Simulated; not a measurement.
`CB(N)[SiH3]` + `C#CN` → `C#CN[SiH3]` + `CBN`  (cleavage of the Si–B bond)

Calculated with an electronic-structure code (gas phase, PBE0-D4/def2-TZVP geometries, no zero-point term in ΔE). CCSD(T)/CBS adds triple-zeta CCSD(T) − MP2 to the extrapolated MP2 energy (def2 sets, frozen cores). This one scheme is used for every species. One conformer a species, not always the lowest.

| species | CCSD(T)/CBS(def2) energy (Eh) |
| --- | --- |
| `CB(N)[SiH3]` | -411.48616 |
| `C#CN` | -132.52893 |
| `C#CN[SiH3]` | -422.82807 |
| `CBN` | -121.21267 |

Task: Work out ΔE.

Result: ΔE = (-422.82807) + (-121.21267) − (-411.48616) − (-132.52893) = -0.02565 Eh = -16.1 kcal/mol.

Largest T1 diagnostic among the species: 0.013.

From r2SCAN to r2SCAN0 (25 % exact exchange), in def2-TZVPP and without D4, ΔE moves by −0.7 kcal/mol. Leaving LDA and LC-ωPBE aside and taking each functional with its dispersion term where it has one, the values, not all of them listed here, spread over 6.1 kcal/mol, from BHLYP-D4 to PBE-D4. At CCSD(T), def2-SVP lies +2.1 kcal/mol from the extrapolated value and def2-TZVPP +0.3 kcal/mol.

Wall-clock times of runs on species here (6 to 12 atoms): CCSD(T)/def2-SVP single point (4 runs), 0.4 to 6.5 s each; PBE0-D4/def2-TZVP vibrational analysis (4 runs), 15 s to 3.9 min each. They ran on 2 threads of AMD EPYC 7B13 or Arm Neoverse V1 (where recorded). Some hosts were shared, and the program was a development build.
